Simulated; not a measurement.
`[OH][Sn]([F])([F])[F]` + `FC(F)(F)Br` → `[F][Sn]([F])([F])[Br]` + `OC(F)(F)F` at 500 K and 1 bar (formal exchange of groups at the Sn–O bond).

Program: an electronic-structure code. Geometries: PBE0-D4/def2-TZVP. ΔE: electronic, gas phase. CCSD(T)/CBS adds triple-zeta CCSD(T) − MP2 to the extrapolated MP2 energy (def2 sets, frozen cores). Elements past krypton have def2 core potentials. For Br, Sn outer-core shells are correlated without core-valence functions, which leaves a few kJ/mol of doubt a bond. Scalar relativity is left out up to krypton. Each species was taken in one conformer, which may not be the lowest.

```
                species  CCSD(T)/CBS energy (Eh)  H − E (kJ/mol)  S (J/(mol·K))
`[OH][Sn]([F])([F])[F]`               -589.29279            92.9          417.1
           `FC(F)(F)Br`              -2910.73494            68.5          337.5
`[F][Sn]([F])([F])[Br]`              -3086.86202            58.2          408.3
            `OC(F)(F)F`               -413.21409           107.2          331.6
```

H − E and S are ideal-gas, rigid-rotor, harmonic terms from PBE0-D4/def2-TZVP, for one conformer and one mirror image of each species. 1 Eh = 2625.50 kJ/mol, R = 8.31446 J/(mol·K).

Problem. By hand: ΔE, ΔH, ΔS and ΔG.

Solution. ΔE = (-3086.86202) + (-413.21409) − (-589.29279) − (-2910.73494) = -0.04838 Eh = -127.0 kJ/mol. Δ(H − E) = 58.2 + 107.2 − 92.9 − 68.5 = 4.0, so ΔH = -123.0 kJ/mol. ΔS = 408.3 + 331.6 − 417.1 − 337.5 = -14.7 J/(mol·K). ΔG = -123.0 − 500 × (-14.7)/1000 = -115.7 kJ/mol.

Problem. By hand: the equilibrium constant, and the temperature at which ΔG would vanish if ΔH and ΔS stayed fixed.

Solution. log₁₀ K = −ΔG/(RT ln 10) = 12.1. ΔG = 0 at ΔH/ΔS = 8367 K, far beyond where these terms or the molecules hold.

The number of gas molecules stays the same, so ΔS is small and ΔH decides. A doubt of 5 kJ/mol in ΔE shifts log₁₀ K by 0.5 here. Other conformers and mirror images would add mixing entropy, several J/(mol·K) or more a flexible species. These are equilibria of isolated gas molecules and say nothing of rates. Largest T1 diagnostic: 0.015 (customary marks: 0.02 for closed shells, 0.045 for open ones).

Wall times of runs on species here (5 to 6 atoms): PBE0-D4/def2-TZVP relaxation (4 runs), 11 to 41 s each; PBE0-D4/def2-TZVP vibrational analysis (4 runs), 26 to 88 s each. They ran on 2 to 4 threads of Arm Neoverse V1 or Arm Neoverse V2 (where recorded). Some hosts were shared, so the times are rough. The program was a development build.
